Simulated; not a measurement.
Minus the highest occupied eigenvalue as an estimate of the ionisation energy, Th40+ to Th59+. The LB94 potential has the -1/r tail that LDA and GGA lack but no energy functional. Calculated with a radial shooting solver on a logarithmic mesh with Libxc functionals: non-relativistic Kohn-Sham, LB94 model potential, spin-polarised, spherical densities, point nucleus; open shells are filled with parallel spins first (spin-orbit coupling, left out, can overturn this in heavy ions); relativity is left out, which matters for an element this heavy.

| species | configuration | HOMO | -e(HOMO) (eV) | <r> (bohr) | IE, NIST (eV) | kind |
|---|---|---|---|---|---|---|
| Th40+ | [Kr] 4d10 4f4 | 4f up | 1833.4 | 0.315 | 1830 | theory |
| Th41+ | [Kr] 4d10 4f3 | 4f up | 1904.3 | 0.312 | 1910 | theory |
| Th42+ | [Kr] 4d10 4f2 | 4f up | 1976.2 | 0.309 | 1980 | theory |
| Th43+ | [Kr] 4d10 4f1 | 4f up | 2049.0 | 0.306 | 2060 | theory |
| Th44+ | [Kr] 4d10 | 4d | 2396.0 | 0.333 | 2390 | theory |
| Th45+ | [Kr] 4d9 | 4d down | 2463.8 | 0.331 | 2455 | theory |
| Th46+ | [Kr] 4d8 | 4d down | 2532.2 | 0.329 | 2524 | theory |
| Th47+ | [Kr] 4d7 | 4d down | 2601.2 | 0.327 | 2598 | theory |
| Th48+ | [Kr] 4d6 | 4d down | 2670.6 | 0.325 | 2669 | theory |
| Th49+ | [Kr] 4d5 | 4d up | 2751.2 | 0.324 | 2737 | theory |
| Th50+ | [Kr] 4d4 | 4d up | 2822.2 | 0.322 | 2864 | theory |
| Th51+ | [Kr] 4d3 | 4d up | 2893.6 | 0.320 | 2935 | theory |
| Th52+ | [Kr] 4d2 | 4d up | 2965.6 | 0.318 | 3013 | theory |
| Th53+ | [Kr] 4d1 | 4d up | 3038.1 | 0.316 | 3086 | theory |
| Th54+ | [Kr] | 4p | 3312.8 | 0.329 | 3375 | theory |
| Th55+ | [Ar] 3d10 4s2 4p5 | 4p down | 3383.2 | 0.327 | 3445 | theory |
| Th56+ | [Ar] 3d10 4s2 4p4 | 4p down | 3454.1 | 0.326 | 3522 | theory |
| Th57+ | [Ar] 3d10 4s2 4p3 | 4p up | 3532.3 | 0.325 | 3593 | theory |
| Th58+ | [Ar] 3d10 4s2 4p2 | 4p up | 3604.0 | 0.323 | 3943 | theory |
| Th59+ | [Ar] 3d10 4s2 4p1 | 4p up | 3676.1 | 0.322 | 4025 | theory |

Reference values: NIST Atomic Spectra Database (exp. = measured, semi-emp. = semi-empirical, theory = theoretical value adopted there). Relativity is left out here, which matters for elements this heavy. Open shells are spherical and high-spin; term and fine-structure splittings are not resolved.

Timing: 20 timed runs behind this took 0.13 to 0.17 s of wall time each (median 0.14 s), on one thread (processor not recorded).
